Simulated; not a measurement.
Values are calculated unless marked as measured or tabulated.
All-electron atom: At3+ in [Hg] 6p2. Code: a radial shooting solver on a logarithmic mesh with Libxc functionals. Model: scalar-relativistic Kohn-Sham, exchange-only LDA, spin-unpolarised, spherical densities, point nucleus.

Local quantities along the radius. ELF = 1/(1 + alpha^2) is the electron localisation function; alpha = (tau - tau_W)/tau_unif compares the Pauli kinetic energy density with that of the uniform gas; r v_xc is r times the local exchange-correlation potential (hartree bohr); s = |grad rho|/(2 (3 pi^2)^(1/3) rho^(4/3)) is the reduced gradient; -r V(r) is the screened charge that the Kohn-Sham potential presents (atomic units). tau is taken from the large components.

r (bohr)	ELF	alpha	r v_xc	s	-r V(r)
0.0006925	1.000	0.01978	-0.07734	1.135	84.61
0.0009461	1.000	0.02149	-0.09954	0.9525	84.47
0.001303	0.999	0.02417	-0.1282	0.8163	84.26
0.00178	0.999	0.02828	-0.1630	0.7232	83.98
0.002451	0.999	0.03514	-0.2061	0.6612	83.59
0.003349	0.998	0.04664	-0.2557	0.6290	83.08
0.004575	0.995	0.06782	-0.3113	0.6226	82.39
0.0063	0.988	0.1123	-0.3711	0.6424	81.45
0.008607	0.957	0.2113	-0.4265	0.6851	80.24
0.01185	0.823	0.4632	-0.4737	0.7323	78.64
0.01619	0.504	0.9921	-0.5118	0.7006	76.62
0.0223	0.334	1.412	-0.5678	0.4773	74.01
0.03046	0.509	0.9822	-0.6707	0.2886	70.82
0.04195	0.730	0.6080	-0.7985	0.3315	66.80
0.05731	0.655	0.7263	-0.8766	0.4573	62.09
0.07893	0.362	1.328	-0.9181	0.3926	56.43
0.1078	0.524	0.9534	-1.053	0.2065	50.15
0.1485	0.706	0.6454	-1.186	0.3601	43.10
0.2029	0.362	1.328	-1.152	0.4539	35.90
0.2771	0.476	1.048	-1.267	0.1541	28.61
0.3817	0.715	0.6320	-1.418	0.3457	21.57
0.5214	0.421	1.173	-1.270	0.5678	15.89
0.7181	0.438	1.132	-1.190	0.3560	11.35
0.981	0.663	0.7136	-1.195	0.4868	8.017
1.351	0.449	1.107	-1.036	0.7316	5.740
1.846	0.396	1.236	-0.8645	0.8696	4.488
2.542	0.485	1.031	-0.6845	1.387	3.829
3.472	0.217	1.901	-0.4414	3.126	3.459
4.782	0.012	9.259	-0.1973	10.20	3.198
6.533	0.000	113.6	-0.05576	51.17	3.056

On this mesh the ELF has minima near r = 0.022, 0.079, 0.24, 0.61, 1.6 bohr, which separate the shells, and maxima near 0.049 (0.74), 0.15 (0.71), 0.38 (0.71), 0.98 (0.66), 2.5 (0.48).

The calculation behind this needed 0.17 s on one thread of Arm Neoverse V2. The host was shared with other jobs, which can slow a run.
